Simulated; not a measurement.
Species: Rb2+. Configuration: [Ar] 3d10 4s2 4p5. All-electron calculation, Dirac Kohn-Sham, PBE, spin-unpolarised, spherical densities, point nucleus; open shells fill j = l - 1/2 first. Program: a radial shooting solver on a logarithmic mesh with Libxc functionals.

Spin-orbit splittings of the eigenvalues, e(l+1/2) - e(l-1/2), with zeta = 2 splitting/(2l+1) and mean radii in bohr:

shell  occ.  splitting (eV)  zeta (eV)  <r> j=l-1/2  <r> j=l+1/2
2p        6           60.79      40.53       0.1523       0.1563
3p        6           9.136      6.091       0.5115       0.5219
3d       10           1.552     0.6209       0.5225       0.5263
4p        5          0.9794     0.6529        1.617        1.648

The run behind this took 0.12 s of wall time on one thread (processor not recorded).
